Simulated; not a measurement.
Input:

Input:
```yaml
crystal:
  periodic: [false, false, false]
  atoms:
    - {symbol: Sn, position_ang: [-0.00000000, -0.00000000, -0.01222181]}
    - {symbol: O, position_ang: [-0.00000000, -0.00000000, -1.81101756]}
    - {symbol: O, position_ang: [0.00000000, 0.00000000, 1.88740388]}
basis:
  gaussian:
    orbitals: def2-SVP
total_charge: 1
magnetization: {spin_polarized: true, initial_magnetization: 1}
correlation: {method: ccsd_t, electrons: outside_noble_gas}
```

**Question.** Which total energy does the run end on?

**Answer.** -362.91754 Eh (CCSD(T)/def2-SVP). The basis has 54 functions.

The determinant is spin-contaminated: <S^2> is 1.08 against 0.75 for a pure state. It is also a saddle point of the unrestricted Hartree-Fock energy, at -362.47154 Eh; a stable solution lies lower, at -362.48146 Eh. The T1 diagnostic is 0.083, so a single determinant describes this SnO2+ cation poorly, and the total energy holds for this reference only.
